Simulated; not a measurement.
PBE exchange is replaced step by step with exact exchange (0 % is PBE, 25 % PBE0; no dispersion term), basis def2-SVP. System: `FC(F)(F)/C=C/c1ccc(/C=C/c2ccc(/C=C/c3ccc(/C=C/c4ccc(C(F)(F)F)cc4)cc3)cc2)cc1`. Total charge 0; singlet. Geometry: PBE-D4/def2-SVP.

Geometry of the singlet:

```xyz
64

F     4.714    2.571  -13.823
C     4.840    1.319  -13.308
F     4.113    0.484  -14.088
F     6.148    0.973  -13.448
C     4.427    1.285  -11.872
C     3.426    0.500  -11.412
C     2.947    0.393  -10.035
C     1.883   -0.492   -9.742
C     1.394   -0.630   -8.442
C     1.942    0.110   -7.365
C     1.396   -0.072   -6.026
C     1.781    0.581   -4.891
C     1.244    0.398   -3.549
C     0.233   -0.544   -3.227
C    -0.236   -0.674   -1.923
C     0.269    0.123   -0.860
C    -0.260   -0.066    0.483
C     0.108    0.612    1.610
C    -0.413    0.420    2.956
C     0.087    1.221    4.013
C    -0.375    1.072    5.321
C    -1.365    0.113    5.649
C    -1.810   -0.006    7.032
C    -2.750   -0.864    7.521
C    -3.189   -0.979    8.910
C    -2.659   -0.193    9.965
C    -3.113   -0.344   11.276
C    -4.114   -1.288   11.576
C    -4.645   -1.407   12.982
F    -3.699   -1.106   13.905
F    -5.686   -0.561   13.195
F    -5.093   -2.658   13.248
C    -4.650   -2.082   10.548
C    -4.191   -1.926    9.237
C    -1.869   -0.690    4.589
C    -1.408   -0.542    3.286
C     1.280    1.066   -1.184
C     1.750    1.195   -2.488
C     3.012    0.998   -7.663
C     3.499    1.135   -8.958
H     5.010    1.956  -11.222
H     2.903   -0.135  -12.147
H     1.436   -1.080  -10.559
H     0.565   -1.326   -8.243
H     0.586   -0.818   -5.957
H     2.581    1.338   -4.964
H    -0.189   -1.188   -4.013
H    -1.020   -1.416   -1.701
H    -1.035   -0.847    0.566
H     0.882    1.393    1.526
H     0.858    1.975    3.791
H     0.035    1.710    6.120
H    -1.314    0.687    7.732
H    -3.250   -1.556    6.823
H    -1.873    0.548    9.758
H    -2.685    0.268   12.083
H    -5.423   -2.828   10.781
H    -4.614   -2.553    8.436
H    -2.638   -1.449    4.797
H    -1.825   -1.187    2.499
H     1.705    1.706   -0.397
H     2.536    1.935   -2.709
H     3.471    1.590   -6.857
H     4.329    1.832   -9.144
```

Single mean-field runs in def2-SVP are fitted with def2-universal-jkfit.

```tsv
exact exchange (%)	HOMO (eV)	LUMO (eV)	gap (eV)
0	-4.99	-3.26	1.73
5	-5.13	-3.15	1.98
10	-5.28	-3.04	2.24
15	-5.43	-2.92	2.50
25	-5.73	-2.69	3.05
35	-6.04	-2.44	3.60
```

Q: Fit a straight line to the column «gap (eV)» against the share of exact exchange and predict its value at 50 %.

A: With x = exact exchange (%) and y = gap (eV): mean x = 15, mean y = 2.517; Σ(x − x̄)(y − ȳ) = 45.55, Σ(x − x̄)² = 850; slope b = 0.05359, intercept a = ȳ − b·x̄ = 1.713. The residuals of the fitted rows reach 0.02. At x = 50 the line gives 1.713 + (0.05359 × 50) = 4.39; the run gave 4.46, 0.07 more than the line.

Cost: 7 timed runs behind this (inputs of 64 atoms) took 6 to 7 s of wall time each (median 6 s), on one NVIDIA H100 GPU, with 2 threads of AMD EPYC 7R13. Among them: PBE-D4/def2-SVP single point, 6 s. Launch command: `dft run in.yaml --threads 2 --pin off --events-out ev --progress --plain --max-ram 32768MiB --backend cuda --devices 0, --max-vram 18GiB`. The hosts and some GPUs were shared, so the times are rough. The program was a development build.
